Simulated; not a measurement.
Geometry (Å), basis aug-cc-pVDZ:
```xyz
7

B     -0.14392     0.24559     0.99692
H     -1.16444     0.80844     1.34605
H      0.81273     0.38970     1.73463
C     -0.10268    -0.68821    -0.21918
C      0.26598     0.35042    -0.97575
H     -0.25343    -1.70900    -0.55213
H      0.34490     1.30967    -0.34361
```

Output of a run of the program:

```
Functional definition: HF
integrals: 0.15 GiB planned
1042 factors; integrals over basis functions are off by at most 7.5e-4 eV
mean field: 0.25 GiB planned
mean field evaluation 1: about -2791.2542 eV, gradient 1.8e1 eV
mean field evaluation 2: about -2791.2542 eV, gradient 1.8e1 eV
mean field evaluation 4: about -2792.7224 eV, gradient 2.4e0 eV
mean field evaluation 8: about -2792.7539 eV, gradient 2.5e-3 eV
mean field evaluation 16: about -2792.7528 eV, gradient 2.8e-1 eV
mean field -2792.75385238 eV, -102.6318110783 hartree, gradient 2.2e-6 eV, S^2 0.000000; 0 other end points of the search recorded, 0 dependent functions left out
3 core orbitals not correlated
reference -2792.75385238 eV, -102.6318110783 hartree; 8, 8 occupied and 94, 94 virtual orbitals, 1042 factors
densities: 0.69 GiB planned
second order -10.75954688 eV of doubles, -0.00000000 eV of singles
coupled cluster: 0.45 GiB planned
cycle   1  -11.13594488 eV  change   -3.8e-1 eV  update   1.0e-1
cycle   2  -11.50286273 eV  change   -3.7e-1 eV  update   3.3e-2
cycle   3  -11.60858648 eV  change   -1.1e-1 eV  update   2.2e-2
cycle   4  -11.60506089 eV  change    3.5e-3 eV  update   8.7e-3
cycle   5  -11.60258604 eV  change    2.5e-3 eV  update   5.0e-3
cycle   6  -11.60327346 eV  change   -6.9e-4 eV  update   1.9e-3
cycle   7  -11.60286322 eV  change    4.1e-4 eV  update   9.1e-4
cycle   8  -11.60270831 eV  change    1.5e-4 eV  update   3.6e-4
cycle   9  -11.60279025 eV  change   -8.2e-5 eV  update   1.6e-4
cycle  10  -11.60279217 eV  change   -1.9e-6 eV  update   6.5e-5
cycle  11  -11.60275937 eV  change    3.3e-5 eV  update   2.8e-5
cycle  12  -11.60277990 eV  change   -2.1e-5 eV  update   1.2e-5
cycle  13  -11.60278357 eV  change   -3.7e-6 eV  update   4.8e-6
perturbative correction -0.55628098 eV, -0.0204429488 hartree
the calculation of the forces begins
Total energy: -2804.91291693 eV, -103.0786484589 hartree
Atom 0 at    -0.143920     0.245585     0.996922 Å, force    -0.014119     0.216985     0.305661 eV/Å
Atom 1 at    -1.164440     0.808438     1.346048 Å, force    -0.309938     0.186298     0.070839 eV/Å
Atom 2 at     0.812725     0.389702     1.734632 Å, force     0.309309     0.055150     0.192544 eV/Å
Atom 3 at    -0.102678    -0.688212    -0.219177 Å, force    -0.435923    -1.504503     0.596788 eV/Å
Atom 4 at     0.265984     0.350422    -0.975748 Å, force     0.486917     1.158914    -1.228653 eV/Å
Atom 5 at    -0.253430    -1.709000    -0.552126 Å, force    -0.065843    -0.447836    -0.147566 eV/Å
Atom 6 at     0.344902     1.309669    -0.343614 Å, force     0.029598     0.334991     0.210387 eV/Å
Dipole moment:    -0.086409    -0.266050     0.152968 e Å
```

Write an input that produces this run.

Several could match; the one computed here: 
Input:
```yaml
crystal:
  periodic: [false, false, false]
  atoms:
    - {symbol: B, position_ang: [-0.14391952, 0.24558541, 0.99692213]}
    - {symbol: H, position_ang: [-1.16444010, 0.80843845, 1.34604754]}
    - {symbol: H, position_ang: [0.81272525, 0.38970229, 1.73463174]}
    - {symbol: C, position_ang: [-0.10267751, -0.68821178, -0.21917708]}
    - {symbol: C, position_ang: [0.26598418, 0.35042240, -0.97574782]}
    - {symbol: H, position_ang: [-0.25342981, -1.70900012, -0.55212619]}
    - {symbol: H, position_ang: [0.34490222, 1.30966859, -0.34361437]}
basis:
  gaussian:
    orbitals: aug-cc-pVDZ
total_charge: -1
magnetization: {spin_polarized: false}
correlation: {method: ccsd_t, electrons: outside_noble_gas}
output: {forces: true}
```
